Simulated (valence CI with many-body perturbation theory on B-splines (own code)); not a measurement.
E1 line list for Db²⁺

Level of theory: relativistic CI+MBPT: three valence electrons over a frozen Dirac-Fock core [Rn] 5f14, radial functions for each j: 7 s, 7 p, 8 d, 6 f, 4 g, 1 h, with the one-electron correlation potential Σ1 (screened to all orders), the two-electron term Σ2, the three-electron term Σ3, Breit, model QED; selected single and double excitations, second order for the rest, scaled by the run's own slope (own B-spline code, finite nucleus).

No measured levels were compared; by estimate terms of the open shell hold to 2 to 4 % of their energy, and close levels can change places; different configurations can be misplaced against each other by 1,000 to 8,000 cm⁻¹.

Lines 101 to 150 of 575 in falling wavelength, among levels below 137953 cm⁻¹, chosen from the strongest by gf and those to the six lowest levels. Wavelengths and rates use the calculated energies, so an error of 2000 cm⁻¹ moves a line at 2611 Å by 5.2 % and its rate by three times that or more. Electric multipoles are in the length gauge, E1 and E2 with the static RPA response of the core. Weak lines are less certain than strong ones. Lines between different terms over intervals too small for the method are left out, as are lines whose strength nearly cancels. Where a level lies close to another of its J and parity, the split of strength between their lines is uncertain. The highest levels of a list are the least certain.

Levels are named by their leading jj configuration (3d3/2^4 stands for four electrons in 3d with j = 3/2), which in mixed levels can hold well under half, so a name can repeat and another be missing. Letters in brackets count levels of one name in rising energy.

```tsv
λ vac (Å)	Upper	Lower	A (s⁻¹)	S (a.u.) with core polarisation	S without
2611	(6d5/2 7s 7p1/2) J=7/2	(6d3/2 6d5/2 7s) J=5/2 [a]	4.30e+07	3.02e+00	4.06e+00
2595	(6d5/2 7s 7d5/2) J=9/2 [b]	(6d5/2^2 7p3/2) J=11/2	7.32e+07	6.31e+00	5.92e+00
2592	(6d3/2 7s 8s) J=5/2	(6d3/2^2 7p3/2) J=7/2	9.59e+07	4.94e+00	4.92e+00
2591	(6d3/2^2 8s) J=3/2	(6d3/2^2 7p3/2) J=3/2 [a]	1.15e+08	3.94e+00	3.83e+00
2569	(6d5/2^2 7p1/2) J=9/2	(6d3/2 6d5/2^2) J=7/2 [b]	4.57e+07	3.82e+00	5.01e+00
2538	(6d5/2^2 8s) J=9/2	(6d5/2^2 7p3/2) J=11/2	8.63e+07	6.96e+00	6.60e+00
2537	(6d3/2^2 8s) J=5/2	(6d3/2 7s 7p3/2) J=7/2	2.09e+08	1.01e+01	1.01e+01
2535	(6d3/2 6d5/2 8s) J=5/2 [b]	(6d3/2 6d5/2 7p3/2) J=7/2 [d]	1.44e+08	6.93e+00	7.00e+00
2516	(6d3/2 6d5/2 8s) J=9/2	(6d3/2 6d5/2 7p3/2) J=11/2	2.00e+08	1.57e+01	1.58e+01
2512	(6d3/2 7s 8s) J=3/2 [b]	(6d3/2 7s 7p3/2) J=5/2 [b]	1.26e+08	3.93e+00	3.90e+00
2510	(6d3/2 6d5/2 8s) J=7/2 [a]	(6d3/2 6d5/2 7p3/2) J=7/2 [a]	6.36e+07	3.97e+00	4.01e+00
2509	(6d3/2 7s 8s) J=5/2	(6d3/2^2 7p3/2) J=5/2	1.50e+08	7.03e+00	7.38e+00
2478	(6d5/2 7s 7d5/2) J=9/2 [b]	(6d5/2^2 7p3/2) J=9/2	1.01e+08	7.57e+00	7.82e+00
2466	(6d3/2 7s 7d5/2) J=9/2	(6d3/2 6d5/2 7p3/2) J=11/2	1.42e+08	1.05e+01	1.05e+01
2456	(6d5/2^2 8s) J=7/2	(6d5/2^2 7p3/2) J=9/2	7.67e+07	4.49e+00	4.39e+00
2445	(6d3/2 7s 7p1/2) J=3/2 [a]	(6d3/2^2 7s) J=3/2 [a]	1.05e+08	3.03e+00	4.16e+00
2438	(6d3/2 6d5/2 7p1/2) J=9/2	(6d3/2^2 6d5/2) J=7/2	8.14e+07	5.82e+00	7.68e+00
2426	(6d5/2^2 8s) J=9/2	(6d5/2^2 7p3/2) J=9/2	6.36e+07	4.49e+00	4.52e+00
2411	(6d3/2 6d5/2 7p1/2) J=9/2	(6d3/2^2 6d5/2) J=9/2 [a]	7.49e+07	5.18e+00	6.92e+00
2401	(6d5/2 7s 8s) J=5/2 [a]	(6d3/2 6d5/2 7p3/2) J=7/2 [a]	1.89e+08	7.75e+00	7.75e+00
2394	(7s^2 7p1/2) J=1/2	(6d3/2^2 7s) J=3/2 [a]	7.34e+07	9.95e-01	1.39e+00
2391	(6d3/2 6d5/2 7d5/2) J=5/2 [a]	(6d3/2 6d5/2 7p3/2) J=3/2 [b]	9.17e+07	3.71e+00	4.14e+00
2383	(6d3/2 6d5/2 7p3/2) J=9/2 [b]	(6d3/2 6d5/2^2) J=7/2 [c]	4.35e+07	2.90e+00	3.33e+00
2365	(6d5/2 7s 8s) J=5/2 [a]	(6d5/2 7s 7p3/2) J=5/2 [a]	9.17e+07	3.59e+00	3.55e+00
2353	(6d3/2 6d5/2 7p3/2) J=9/2 [a]	(6d3/2 6d5/2^2) J=11/2	5.66e+07	3.64e+00	4.58e+00
2344	(6d3/2 7s 7p1/2) J=5/2	(6d3/2^2 7s) J=3/2 [a]	1.96e+08	7.46e+00	1.00e+01
2335	(6d3/2 7s 8s) J=5/2	(6d3/2 7s 7p3/2) J=7/2	9.79e+07	3.69e+00	3.62e+00
2300	(6d3/2 6d5/2 8s) J=5/2 [a]	(6d3/2 7s 7p3/2) J=3/2 [c]	8.68e+07	3.13e+00	3.34e+00
2289	(6d5/2 7s 7p1/2) J=5/2	(6d3/2 6d5/2 7s) J=7/2 [a]	2.47e+07	8.79e-01	1.21e+00
2287	(6d3/2 6d5/2 7d5/2) J=7/2 [c]	(6d3/2 6d5/2 7p3/2) J=5/2 [c]	8.04e+07	3.80e+00	4.37e+00
2280	(6d3/2 6d5/2 8s) J=7/2 [a]	(6d5/2^2 7p1/2) J=9/2	7.05e+07	3.30e+00	3.27e+00
2279	(6d3/2 7s 8s) J=3/2 [a]	(6d3/2 7s 7p3/2) J=5/2 [a]	1.98e+08	4.63e+00	4.50e+00
2269	(6d5/2 7s 8s) J=7/2 [a]	(6d5/2 7s 7p3/2) J=9/2	1.44e+08	6.62e+00	6.41e+00
2261	(6d5/2 7s 7p1/2) J=5/2	(6d5/2 7s^2) J=5/2	1.20e+08	4.12e+00	5.59e+00
2259	(6d3/2 7s 7p1/2) J=3/2 [b]	(6d3/2^2 7s) J=5/2	3.29e+07	7.48e-01	1.01e+00
2255	(6d3/2 7s 7p1/2) J=3/2 [b]	(6d3/2^2 7s) J=3/2 [b]	1.57e+08	3.56e+00	4.79e+00
2250	(6d5/2 7s 8s) J=7/2 [b]	(6d5/2 7s 7p3/2) J=9/2	1.56e+08	7.02e+00	6.91e+00
2227	(6d5/2 7s 7d3/2) J=9/2	(6d3/2 6d5/2 7p3/2) J=7/2 [c]	6.27e+07	3.42e+00	3.67e+00
2221	(6d3/2 6d5/2 7p1/2) J=5/2 [b]	(6d3/2^2 6d5/2) J=5/2	1.15e+08	3.73e+00	4.84e+00
2216	(6d3/2^2 7p3/2) J=7/2	(6d3/2 6d5/2^2) J=7/2 [a]	6.77e+07	2.91e+00	3.86e+00
2211	(6d3/2^2 7p1/2) J=5/2	(6d3/2^2 7s) J=5/2	2.42e+08	7.74e+00	1.04e+01
2210	(6d3/2 7s 8s) J=5/2	(6d3/2 6d5/2 7p1/2) J=7/2 [b]	1.03e+08	3.29e+00	3.15e+00
2208	(6d3/2^2 7p1/2) J=5/2	(6d3/2^2 7s) J=3/2 [b]	4.80e+07	1.53e+00	2.02e+00
2207	(6d3/2 6d5/2 7p1/2) J=5/2 [c]	(6d3/2^2 6d5/2) J=7/2	1.24e+08	3.94e+00	5.32e+00
2207	(6d3/2 6d5/2 7d5/2) J=7/2 [c]	(6d3/2 6d5/2 7p3/2) J=5/2 [b]	1.49e+08	6.30e+00	6.52e+00
2205	(6d3/2 6d5/2 7d5/2) J=5/2 [a]	(6d3/2 6d5/2 7p3/2) J=5/2 [a]	8.69e+07	2.76e+00	2.75e+00
2203	(6d5/2^2 7p1/2) J=5/2	(6d3/2 6d5/2^2) J=7/2 [b]	1.32e+08	4.19e+00	5.54e+00
2195	(6d5/2 7s 7p1/2) J=7/2	(6d3/2 6d5/2 7s) J=7/2 [a]	1.14e+07	4.76e-01	6.54e-01
2194	(6d5/2 7s 7d3/2) J=5/2	(6d3/2 6d5/2 7p3/2) J=3/2 [b]	8.22e+07	2.57e+00	2.81e+00
2191	(6d3/2 6d5/2 7p3/2) J=5/2 [b]	(6d3/2 6d5/2^2) J=5/2 [b]	8.28e+07	2.58e+00	3.01e+00
```

Timing: the calculation behind this took 2.4 min (wall time) on one thread of Intel Xeon at 2.3 GHz. The host was shared with other jobs, which can slow a run.
